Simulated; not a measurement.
Reactions of `C[O][Al]([OH])[OH]`.

Gas-phase electronic energies from the program, PBE0-D4/def2-TZVP geometries. CCSD(T)/CBS is the MP2 limit (def2-TZVPP, def2-QZVPP) plus CCSD(T) − MP2 in def2-TZVPP, frozen cores. This one scheme is used for every species, atoms too. Functionals use def2-TZVPP. Open shells (•) are unrestricted, without spin–orbit coupling. Spin–orbit coupling would lower the free atoms: a little for Al, C, O. For Br outer-core shells are correlated without core-valence functions, so the limit isn't a true one: a few kJ/mol of doubt a bond, and 10 to 20 or more in all where bonds break to atoms. Scalar relativity is left out up to krypton. Each species was taken in one conformer, which may not be the lowest.

```tsv
reaction	PBE-D4 (kJ/mol)	ωB97M-V (kJ/mol)	CCSD(T)/CBS(def2) (kJ/mol)
`C[O][Al]([OH])[OH]` + HCl → `C[O][Al]([OH])[Cl]` + H₂O	-30	-28	-29
`C[O][Al]([OH])[OH]` + `[SiH3]O[SiH2]S` → `CS[SiH2]O[SiH3]` + `[OH][Al]([OH])[OH]`	-50	-48	-52
`C[O][Al]([OH])[OH]` → `[OH][AlH][OH]` + `C=O`	225	233	236
`C[O][Al]([OH])[OH]` → Al• + C• + 5 H• + 3 O•	4009	3964	3982
`C[O][Al]([OH])[OH]` + H₂S → `[OH][Al]([OH])[SH]` + CH₃OH	13	22	21
`C[O][Al]([OH])[OH]` + `CNC` → `C[N](C)[Al]([OH])[OH]` + CH₃OH	45	50	49
`C[O][Al]([OH])[OH]` + `CB(C)N` → `CNB(C)C` + `[OH][Al]([OH])[OH]`	-25	-23	-27
`C[O][Al]([OH])[OH]` + H₂O → `[OH][Al]([OH])[OH]` + CH₃OH	-5	-5	-3
`C[O][Al]([OH])[OH]` + H–F → `C[O][Al]([OH])[F]` + H₂O	-46	-47	-47
`C[O][Al]([OH])[OH]` + HBr → `[OH][Al]([OH])[Br]` + CH₃OH	-34	-30	-31
```

Largest T1 diagnostic: 0.018, for Al•.

Wall-clock times of runs on species here (2 to 15 atoms): PBE-D4/def2-TZVPP single point (20 runs), 0.2 to 5.5 s each; PBE0-D4/def2-TZVP vibrational analysis (18 runs), 0.8 s to 4 min each. They ran on 2 to 4 threads of various AMD EPYC, Arm Neoverse and Intel Xeon processors (where recorded). Some hosts were shared with other jobs. The program was a development build.
